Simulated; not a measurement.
Q: The actinium ion Ac4+, configuration [Hg] 6p5. Calculated with a radial shooting solver on a logarithmic mesh with Libxc functionals: scalar-relativistic Kohn-Sham, r2SCAN, spin-polarised, spherical densities, finite nucleus; open shells are filled with parallel spins first (spin-orbit coupling, left out, can overturn this in heavy ions); meta-GGA in the generalised Kohn-Sham scheme; Fermi nuclear charge, rms radius 5.6697 fm. Some entries of the table are withheld. Estimate them.

orbital,occ.,eigenvalue (eV),r(max) (bohr)
1s up,1,-107149.4,0.008616
1s down,1,-107149.3,0.008616
2s up,1,-19845.30,0.05078
2s down,1,-19845.29,0.05078
2p up,3,-16676.59,0.04302
2p down,3,-16676.55,0.04302
3s up,1,-4989.581,0.1434
3s down,1,-4989.560,0.1434
3p up,3,-4098.725,0.1454
3p down,3,-4098.698,0.1454
3d up,5,-3282.400,0.1188
3d down,5,-3282.370,0.1188
4s up,1,-1274.695,0.3203
4s down,1,-1274.640,0.3203
4p up,3,-982.1748,0.3406
4p down,3,-982.1207,0.3406
4d up,5,-672.0992,0.3444
4d down,5,-672.0375,0.3444
4f up,7,-339.0833,0.3027
4f down,7,-339.0157,0.3027
5s up,1,-301.9386,0.6749
5s down,1,-301.7909,0.6750
5p up,3,-213.7269,(1)
5p down,3,-213.6278,(2)
5d up,5,-116.5870,0.8551
5d down,5,-116.4285,0.8551
6s up,1,-75.4596,1.460
6s down,1,-74.4527,1.456
6p up,3,-53.4266,(3)
6p down,2,-52.3129,(4)

A: 
(1) 5p up r(max) (bohr): 0.7481
(2) 5p down r(max) (bohr): 0.7484
(3) 6p up r(max) (bohr): 1.714
(4) 6p down r(max) (bohr): 1.712

Time and hardware: the run behind this took 0.24 s on one thread (processor not recorded).
